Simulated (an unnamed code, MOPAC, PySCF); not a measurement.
Complex: H2O (SMILES O) (first 3 atoms) with CHF3 (SMILES FC(F)F); geometry from B3LYP-D3(BJ)/def2-TZVP, rigid monomers moved along the line of their centres of mass till O1···H8 is 2.51 Å.
(charge 0, multiplicity 1):
```
atom    x (Å)    y (Å)    z (Å)
----  -------  -------  -------
O      0.2083  -0.0571   0.0333
H      0.3308   0.7735  -0.4386
H      0.6940  -0.7178  -0.4716
F      0.6197   1.1388   3.9952
C      0.2282  -0.0916   3.6177
F     -0.8950  -0.3952   4.2896
F      1.1835  -0.9631   3.9879
H      0.0680  -0.1304   2.5411
```

Interaction energies are E(AB) − E(A) − E(B) at the monomers' geometry in the complex; basis-set methods are counterpoise corrected. Rows marked so take none.

Correlated levels freeze the cores. CBS: X⁻³ extrapolation of the correlation energy, Hartree–Fock from the larger set. Rows in 3-21G, 6-31G*, STO-3G carry no dispersion term and start afresh at each structure (6-31G* with six Cartesian d functions). MP2/6-31G* freezes PySCF's default core. The state that AM1, PM7 reach isn't checked; PM7 holds dispersion and hydrogen-bond terms.

Programs: the unnamed code with Gaussian orbitals; MOPAC for AM1, PM7 (differences of heats of formation); PySCF for 3-21G rows, 6-31G* rows, STO-3G rows, the dispersion terms. Each number belongs to the level named beside it.

Other levels give for the interaction energy: PBE/def2-TZVPPD -121.9; B3LYP/def2-TZVPPD -117.1; B3LYP-D3(BJ)/def2-TZVPPD -138.0; wB97M-V/def2-TZVPPD -136.5; MP2/CBS(aug-cc-pVDZ, aug-cc-pVTZ) + ΔCCSD(T)/aug-cc-pVDZ -139.1 meV.

Task: What do these common cheap choices give for the same quantity: AM1, PM7, HF/STO-3G (no counterpoise), HF/3-21G (no counterpoise), HF/6-31G*, M06-2X/6-31G* (no counterpoise), MP2/6-31G*, MP2/6-31G* (no counterpoise)?

Result: AM1 -110.6; PM7 -132.7; HF/STO-3G (no counterpoise) -84.7; HF/3-21G (no counterpoise) -309.7; HF/6-31G* -145.3; M06-2X/6-31G* (no counterpoise) -178.8; MP2/6-31G* -139.7; MP2/6-31G* (no counterpoise) -182.6 meV. They span -309.7 to -84.7 meV.
